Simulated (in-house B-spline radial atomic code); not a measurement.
Ionisation energies with and without relativity, with size and susceptibility from the Dirac run. Dirac energy differences include first-order Breit, QED and recoil terms. NIST's values go from ground level to ground level; the uncertainty of those that are theory runs from under 0.1 % in few-electron ions to several per cent in heavy many-electron ones. Computed with a radial B-spline atomic code at the basis-set limit: non-relativistic Hartree-Fock and Dirac-Hartree-Fock, averages of the configuration (point nuclei without relativity, finite nuclei with it).

For ions that NIST doesn't list, the configuration is carried over from the isoelectronic series.

| ion | configuration | configuration after | ionisation non-relativistic (eV) | ionisation Dirac Breit and QED (eV) | tabulated value (eV) | radius at density 0.001 (bohr) | diamagnetic susceptibility (10⁻⁶ cm³/mol) |
| --- | --- | --- | --- | --- | --- | --- | --- |
| Sb2+ | [Kr] 4d10 5s2 5p1 | [Kr] 4d10 5s2 | 23.92 | 24.04 | 25.3235 | 3.927 | -30.346 |
| Te2+ | [Kr] 4d10 5s2 5p2 | [Kr] 4d10 5s2 5p1 | 26.14 | 26.27 | 27.84 | 3.963 | -32.205 |
| Sm2+ | [Xe] 4f6 | [Xe] 4f5 | 23.34 | 19.68 | 23.55 | 3.498 | -31.972 |
| Ho2+ | [Xe] 4f11 | [Xe] 4f10 | 25.42 | 20.89 | 22.79 | 3.328 | -29.397 |
| Os2+ | [Xe] 4f14 5d6 | [Xe] 4f14 5d5 | 28.25 | 27.20 | 25 | 3.631 | -33.394 |
| Rn2+ | [Xe] 4f14 5d10 6s2 6p4 | [Xe] 4f14 5d10 6s2 6p3 | 28.43 | 29.12 | 29.4 | 4.033 | -44.591 |
| Ra2+ | [Xe] 4f14 5d10 6s2 6p6 | [Xe] 4f14 5d10 6s2 6p5 | 32.43 | 33.29 | 31 | 3.934 | -45.99 |
| Cf2+ | [Rn] 5f10 | [Rn] 5f9 | 29.79 | 21.80 | 22.4 | 3.554 | -42.427 |
| Db2+ | [Rn] 5f14 6d2 7s1 | [Rn] 5f14 6d2 | 18.62 | 22.94 | 23.1 | 4.152 | -47.849 |
| Fl2+ | [Rn] 5f14 6d10 7s2 | [Rn] 5f14 6d10 7s1 | 23.68 | 33.60 | - | 3.719 | -49.193 |
| Mc2+ | [Rn] 5f14 6d10 7s2 7p1 | [Rn] 5f14 6d10 7s2 | 20.81 | 22.38 | - | 4.016 | -52.682 |
| Ts2+ | [Rn] 5f14 6d10 7s2 7p3 | [Rn] 5f14 6d10 7s2 7p2 | 24.19 | 26.16 | - | 4.23 | -57.264 |

Time and hardware: 48 timed runs behind this took 0.06 to 3.3 s of wall time each (median 0.74 s), on one thread (processor not recorded).
